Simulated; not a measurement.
The structure below was handed to an optimiser as a first guess. C2H6Cl2Si (intended: SMILES [SiH3][C@@H](Cl)CCl), torsions set: Cl3-C2-C4-Cl5 = 60 deg, H6-Si1-C2-Cl3 = -60 deg.

```xyz
11

Si     1.2857    -0.3845    -0.5657
C     -0.4686     0.2715    -0.5054
Cl    -1.5338    -0.8828    -1.3515
C     -0.9195     0.4639     0.9431
Cl    -0.8778    -1.0827     1.8312
H      1.3412    -1.6964     0.0958
H      1.7099    -0.5234    -1.9668
H      2.1825     0.5513     0.1286
H     -0.4936     1.2453    -1.0387
H     -1.9639     0.8422     0.9697
H     -0.2620     1.1957     1.4597
```
Charge 0, spin multiplicity 1.

Method: B3LYP (VWN5)/def2-TZVP, restricted as run.

After 11 energy evaluations the energy has fallen by 0.163 eV and the intended bonds are there. The end point (C1): minimum. The set torsions now read 73, -53°.

Final geometry:
Distances (Å): Si1–C2 1.909, Si1–H6 1.474, Si1–H7 1.480, Si1–H8 1.484, C2–Cl3 1.820, C2–C4 1.514, C2–H9 1.093, C4–Cl5 1.805, C4–H10 1.088, C4–H11 1.090; angles (°): C2–Si1–H6 111.4, C2–Si1–H7 107.1, C2–Si1–H8 108.0, H6–Si1–H7 110.3, H6–Si1–H8 110.6, H7–Si1–H8 109.3, Si1–C2–Cl3 108.0, Si1–C2–C4 117.4, Si1–C2–H9 108.1, Cl3–C2–C4 111.3, Cl3–C2–H9 104.6, C4–C2–H9 106.7, C2–C4–Cl5 113.9, C2–C4–H10 111.5, C2–C4–H11 109.3, Cl5–C4–H10 106.3, Cl5–C4–H11 106.2, H10–C4–H11 109.4.

Another start of this set ends 0.046 eV lower at this level (same bonds; that end against this one: the mirror-image enantiomer, which by itself costs no energy, in another conformation, Cl–C–C–Cl torsions 175° against 73°; C1). Bonds are judged by distance (1.2 times the sum of covalent radii, 1.32 for bridging hydrogen, 1.5 where pieces are held stiffly; atoms across a flat four-ring of two O, N, S or halogen bridges, and doubly bridged s-block atoms, are not joined).
